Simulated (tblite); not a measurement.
C₅H₇N₃Si.
Bonds: C1–C2 (triple), C2–C3, C3–N4 (aromatic), N4–N5 (aromatic), N5–C6 (aromatic), C6–C7, C6–N8 (aromatic), N8–Si9, C3–N8 (aromatic). Hydrogens: H10 on C1; H11, H12, H13 on C7; H14, H15, H16 on Si9.

Computed with GFN2-xTB (tblite), gas phase: L-BFGS steps from a force-field or distance-geometry start until the largest atomic force falls under 0.01 eV/Å.

Step 54: E = -673.1083 eV
```
atom  x, y, z in Å  |  force x, y, z in eV/Å
C1      3.5322   -0.5177   -0.0144    0.034  -0.006   0.000
C2      2.3566   -0.7502    0.0575   -0.029  -0.091  -0.043
C3      0.9845   -1.0324    0.1444   -0.012   0.021   0.059
N4      0.4442   -2.2154    0.2338    0.012   0.014   0.011
N5     -0.8834   -2.0497    0.3387    0.006  -0.021  -0.012
C6     -1.1430   -0.7772    0.3107    0.013  -0.013  -0.018
C7     -2.4920   -0.1742    0.3887   -0.001   0.013  -0.002
N8      0.0145   -0.0469    0.1827   -0.007   0.053   0.043
Si9     0.2373    1.6896    0.1287    0.016   0.092  -0.008
H10     4.5607   -0.3222   -0.0740    0.014  -0.003   0.000
H11    -2.8236    0.1320   -0.6046    0.005  -0.005   0.028
H12    -2.4800    0.7038    1.0337   -0.023  -0.044   0.002
H13    -3.1877   -0.9154    0.7772    0.047   0.048  -0.031
H14    -0.1002    2.2163    1.4541   -0.038  -0.052  -0.049
H15     1.6447    1.9011   -0.1871   -0.062  -0.002  -0.024
H16    -0.6723    2.1675   -0.9140    0.024  -0.006   0.043
```

Step 55: E = -673.1094 eV
```
atom  x, y, z in Å  |  force x, y, z in eV/Å
C1      3.5326   -0.5192   -0.0154    0.093  -0.001  -0.007
C2      2.3573   -0.7502    0.0570   -0.093  -0.083  -0.037
C3      0.9848   -1.0292    0.1452   -0.005   0.018   0.089
N4      0.4473   -2.2133    0.2387   -0.006   0.031  -0.023
N5     -0.8805   -2.0498    0.3406   -0.022  -0.009   0.010
C6     -1.1433   -0.7777    0.3123    0.020   0.002  -0.018
C7     -2.4939   -0.1757    0.3905    0.047  -0.020  -0.006
N8      0.0133   -0.0446    0.1849    0.000   0.052   0.027
Si9     0.2377    1.6930    0.1275    0.019   0.041  -0.025
H10     4.5618   -0.3300   -0.0775    0.023   0.003   0.001
H11    -2.8197    0.1436   -0.5994    0.006   0.020  -0.004
H12    -2.4868    0.6909    1.0496   -0.020  -0.027   0.005
H13    -3.1911   -0.9230    0.7607    0.027   0.020  -0.001
H14    -0.1062    2.2243    1.4479   -0.037  -0.046  -0.022
H15     1.6458    1.8995   -0.1880   -0.059   0.001  -0.017
H16    -0.6666    2.1704   -0.9186    0.008  -0.003   0.027
```

Step 56: E = -673.1103 eV
```
atom  x, y, z in Å  |  force x, y, z in eV/Å
C1      3.5321   -0.5183   -0.0183    0.081  -0.015  -0.009
C2      2.3570   -0.7511    0.0547   -0.063  -0.057  -0.027
C3      0.9844   -1.0264    0.1483    0.008   0.016   0.095
N4      0.4494   -2.2111    0.2467   -0.017   0.042  -0.041
N5     -0.8786   -2.0496    0.3477   -0.027   0.018   0.021
C6     -1.1428   -0.7776    0.3167    0.002   0.025  -0.018
C7     -2.4943   -0.1772    0.3952   -0.027  -0.004  -0.013
N8      0.0126   -0.0416    0.1875    0.003   0.021   0.021
Si9     0.2393    1.6972    0.1224   -0.001  -0.036  -0.029
H10     4.5624   -0.3353   -0.0838    0.018   0.008   0.001
H11    -2.8061    0.1790   -0.5899    0.044   0.009   0.092
H12    -2.4973    0.6651    1.0905   -0.030  -0.108  -0.079
H13    -3.1995   -0.9402    0.7240    0.090   0.089  -0.007
H14    -0.1209    2.2351    1.4336   -0.034  -0.035   0.005
H15     1.6491    1.8944   -0.1854   -0.034   0.014  -0.013
H16    -0.6544    2.1666   -0.9338   -0.014   0.012   0.000
```

Task: Estimate the geometry and energy of step 57. (The exact step hangs on the optimiser's Hessian estimate; all steps are aligned on step 56, rigid shifts and turns removed.)

Result: E = -673.1113 eV, largest force 0.093 eV/Å
```
atom  x, y, z in Å  |  force x, y, z in eV/Å
C1      3.5324   -0.5178   -0.0172    0.045  -0.027  -0.010
C2      2.3581   -0.7573    0.0525   -0.019  -0.007  -0.007
C3      0.9847   -1.0258    0.1505    0.021   0.003   0.076
N4      0.4494   -2.2103    0.2466   -0.026   0.028  -0.048
N5     -0.8786   -2.0489    0.3450   -0.027   0.034   0.028
C6     -1.1416   -0.7766    0.3155   -0.003   0.033  -0.010
C7     -2.4928   -0.1761    0.3939    0.036  -0.023  -0.028
N8      0.0139   -0.0399    0.1903    0.012  -0.011   0.007
Si9     0.2401    1.6993    0.1243   -0.020  -0.087  -0.025
H10     4.5630   -0.3358   -0.0829    0.015   0.005  -0.002
H11    -2.8101    0.1706   -0.5892    0.035   0.052  -0.012
H12    -2.4967    0.6678    1.0818   -0.013  -0.013  -0.009
H13    -3.1953   -0.9330    0.7282    0.007  -0.028   0.043
H14    -0.1240    2.2295    1.4353   -0.029  -0.010   0.040
H15     1.6460    1.8961   -0.1912    0.008   0.022  -0.011
H16    -0.6560    2.1673   -0.9275   -0.042   0.028  -0.034
```

The energy changes by -0.0010 eV. The first-order estimate −F·Δx gives -0.0023 eV and the mean of the old and new forces, exact on a quadratic surface, -0.0010 eV. The step makes an angle of 69° with the force vector and moves no atom by more than 0.009 Å.
